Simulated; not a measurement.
Consider the formal exchange of groups at a C–Si bond: `C=C[Te][SiH2]C` + `[BH2][Al]([CH3])[CH3]` → `[BH2][Al]([CH3])[CH2]C` + `C=C[Te][SiH3]`.

Program: an electronic-structure code. Geometries: PBE0-D4/def2-TZVP. ΔE: electronic, gas phase. CBS: MP2 limit from def2 TZ/QZ plus the TZ coupled-cluster correction, frozen cores. DFT in def2-TZVPP. B3LYP here is the variant with VWN-RPA as its local correlation; programs differ in this. def2 core potentials past Kr. For Te outer-core shells are correlated without core-valence functions, which leaves a few kJ/mol of doubt a bond. Each species was taken in one conformer, which may not be the lowest.

`C=C[Te][SiH2]C`:

```xyz
13

C    -1.749   -2.057   -0.756
C    -0.510   -1.598   -0.838
Te    0.857   -1.640    0.763
Si    1.542    0.731    0.392
C     0.176    1.935    0.803
H    -2.393   -2.072   -1.631
H    -2.169   -2.436    0.170
H    -0.110   -1.222   -1.775
H     1.940    0.875   -1.036
H     2.736    0.943    1.253
H    -0.713    1.716    0.207
H     0.490    2.961    0.591
H    -0.096    1.863    1.858
```

`[BH2][Al]([CH3])[CH3]`:

```xyz
12

B    -1.205    1.771    0.734
Al   -0.080    0.107    0.044
C    -0.366   -1.688    0.788
C     1.284    0.328   -1.352
H    -2.261    2.096    0.260
H    -0.850    2.479    1.638
H    -0.914   -2.303    0.064
H     0.586   -2.198    0.969
H    -0.939   -1.698    1.719
H     1.383   -0.570   -1.970
H     2.262    0.496   -0.884
H     1.100    1.179   -2.012
```

`[BH2][Al]([CH3])[CH2]C`:

Cartesian coordinates in Å:
```
B 1.491 -1.777 0.069
Al 0.350 -0.059 0.589
C 0.615 0.830 2.321
C -0.974 0.685 -0.668
C -1.113 0.001 -2.026
H 1.134 -2.901 0.298
H 2.556 -1.719 -0.485
H -0.197 1.521 2.565
H 0.713 0.117 3.145
H 1.543 1.414 2.305
H -1.942 0.694 -0.146
H -0.733 1.749 -0.800
H -1.398 -1.050 -1.922
H -1.870 0.476 -2.659
H -0.173 0.019 -2.585
```

`C=C[Te][SiH3]`:

```xyz
10

C    -0.536   -2.111   -0.873
C    -0.009   -1.225   -0.042
Te    1.469    0.159   -0.618
Si    0.370    2.058    0.560
H    -1.245   -2.851   -0.513
H    -0.290   -2.138   -1.929
H    -0.270   -1.212    1.011
H    -0.874    2.497   -0.124
H     0.035    1.648    1.949
H     1.349    3.174    0.579
```

```
             level  ΔE (kJ/mol)  difference from CCSD(T)/CBS
            PBE-D4         64.0                         -1.1
         r2SCAN-D4         67.7                          2.6
           PBE0-D4         64.4                         -0.7
          B3LYP-D4         63.7                         -1.4
           ωB97X-V         62.4                         -2.7
           ωB97M-V         65.8                          0.7
            B2PLYP         63.7                         -1.4
               PBE         62.8                         -2.3
            r2SCAN         67.3                          2.2
              PBE0         63.1                         -2.0
             B3LYP         61.7                         -3.4
     HF/def2-TZVPP         57.7                         -7.4
    MP2/def2-TZVPP         67.1                          2.0
SCS-MP2/def2-TZVPP         62.4                         -2.7
   CCSD/def2-TZVPP         61.9                         -3.2
CCSD(T)/def2-TZVPP         62.7                         -2.4
     HF/def2-QZVPP         57.7                         -7.4
    MP2/def2-QZVPP         68.5                          3.4
SCS-MP2/def2-QZVPP         63.9                         -1.2
      HF/CBS(def2)         57.7                         -7.4
     MP2/CBS(def2)         69.5                          4.4
    CCSD/CBS(def2)         64.3                         -0.8
       CCSD(T)/CBS         65.1                            0
```

Largest T1 diagnostic among the species: 0.011.

In def2-TZVPP, CCSD(T) changes the Hartree–Fock value by +5.0 kJ/mol (the triples alone add +0.9 kJ/mol) and MP2 changes it by +9.4 kJ/mol.

CCSD(T)/CBS has its own doubt, a few kJ/mol and more with outer-core shells, so smaller differences from it don't rank the levels.

Wall-clock times of runs on species here (10 to 15 atoms): PBE-D4/def2-TZVPP single point (4 runs), 1.3 to 4.3 s each on 2 to 4 threads, plus one NVIDIA H100 GPU for one of the runs; r2SCAN-D4/def2-TZVPP single point (4 runs), 2.1 to 6 s each on 2 to 4 threads, plus one NVIDIA H100 GPU for one of the runs; B97M-V/def2-TZVPP single point (3 runs), 4 to 10 s each on 2 to 4 threads, plus one NVIDIA H100 GPU for one of the runs; wB97M-V/def2-TZVPP single point (4 runs), 5.5 to 16 s each on 2 to 4 threads, plus one NVIDIA H100 GPU for one of the runs; PBE0-D4/def2-TZVP relaxation (4 runs), 43 s to 2.5 min each on 2 to 4 threads, plus one NVIDIA H100 GPU for one of the runs; CCSD(T)/def2-TZVPP single point (4 runs), 7.5 s to 16 min each on 2 to 4 threads, plus one NVIDIA H100 GPU for one of the runs. They ran on various AMD EPYC and Arm Neoverse processors (where recorded). Some hosts and some GPUs were shared, and the program was a development build.
